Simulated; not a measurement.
Results of a calculation; reference values are marked as such.
Ts, 117 electrons, occupied as [Rn] 5f14 6d9 7s2 7p6 (a chosen configuration; the ground configuration is not known). Level of theory: Dirac Kohn-Sham, SOGGA, spin-unpolarised, spherical densities, point nucleus; open shells are shared between the two j in proportion to 2j + 1 (a radial shooting solver on a logarithmic mesh with Libxc functionals).

Radial electron density D(r) = 4 pi r^2 rho(r):

r (bohr)  D(r) (e/bohr)
0.001122          119.4
0.001533          149.5
0.002112          181.5
0.002908          209.5
0.004005          226.5
0.005515          225.9
0.007595          208.1
0.01038           187.3
0.01429           186.0
0.01968           214.0
0.0271            238.9
0.03732           220.8
0.05139           200.3
0.07021           233.6
0.09669           233.3
0.1332            177.2
0.1834            192.7
0.2525            154.5
0.3478            86.10
0.4789            83.83
0.6543            57.25
0.901             30.99
1.241             17.47
1.709             9.008
2.353             4.326
3.241             1.767
4.427            0.5006
6.097           0.07434
8.396          0.004608

D(r) has 5 maxima, at r = 0.00466, 0.0280, 0.0831, 0.195, 0.449 bohr, and minima at 0.0124, 0.0498, 0.143, 0.383 bohr, inside which lie 2.33, 10.42, 30.27, 63.88 electrons.

The calculation behind this took 0.25 s of wall time on one thread (processor not recorded).
